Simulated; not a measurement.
Results of a calculation; reference values are marked as such.
All-electron atom: Lr81+ in [Ar] 3d4 (the NIST ground configuration).

Level of theory: scalar-relativistic Kohn-Sham, r2SCAN, spin-polarised, spherical densities, finite nucleus; open shells are filled with parallel spins first (spin-orbit coupling, left out, can overturn this in heavy ions); meta-GGA in the generalised Kohn-Sham scheme; Fermi nuclear charge, rms radius 5.95 fm (estimated from 0.836 A^(1/3) + 0.57 fm) (a radial shooting solver on a logarithmic mesh with Libxc functionals).

Energy parts (hartree):
part                       energy
total                 -29571.5508
kinetic                38421.5377
electron-nucleus      -70659.6997
Hartree                 2983.3487
exchange-correlation    -316.7376

Orbitals (lengths in bohr, moments of r in powers of bohr):
orbital  occ.  eigenvalue (hartree)       <r^4>      <r^2>      <r>
1s up       1             -5912.738   1.044e-07  0.0001868  0.01142
1s down     1             -5912.736   1.044e-07  0.0001868  0.01142
2s up       1             -1359.370  0.00001313   0.002720  0.04768
2s down     1             -1358.026  0.00001308   0.002715  0.04764
2p up       3             -1128.931  0.00001354   0.002601  0.04603
2p down     3             -1127.703  0.00001348   0.002595  0.04597
3s up       1             -518.0665   0.0003979    0.01635   0.1195
3s down     1             -516.2540   0.0004005    0.01640   0.1197
3p up       3             -453.2631   0.0004924    0.01793   0.1244
3p down     3             -451.5545   0.0004961    0.01800   0.1246
3d up       4             -412.3884   0.0003548    0.01460   0.1124
3d down     0             -410.1762   0.0003589    0.01467   0.1127
4s up       0             -264.9742    0.004921    0.05963   0.2299
4s down     0             -263.9295    0.004959    0.05983   0.2302
4p up       0             -239.7454    0.006195    0.06656   0.2421
4p down     0             -238.6989    0.006260    0.06687   0.2426

The highest occupied level is 3d up at -11221.7 eV. For comparison, the ionisation energy in NIST's Atomic Spectra Database is 11470 eV (theoretical). In exact Kohn-Sham theory the highest level is minus the ionisation energy, but local and semilocal functionals leave it too shallow, through self-interaction and a potential that decays too fast; potentials with the right tail come closer. Spin moment in Bohr magnetons: 4. The spin density at the nucleus is -502 e/bohr^3 (1s -69, 2s -2414, 3s 1981). Summed over all electrons, <r^2> = 0.2203 bohr^2, which gives a Langevin (diamagnetic) susceptibility term of -0.175 x 10^-6 cm^3/mol.

Time and hardware: the run behind this took 0.11 s (wall time) on one thread (processor not recorded).
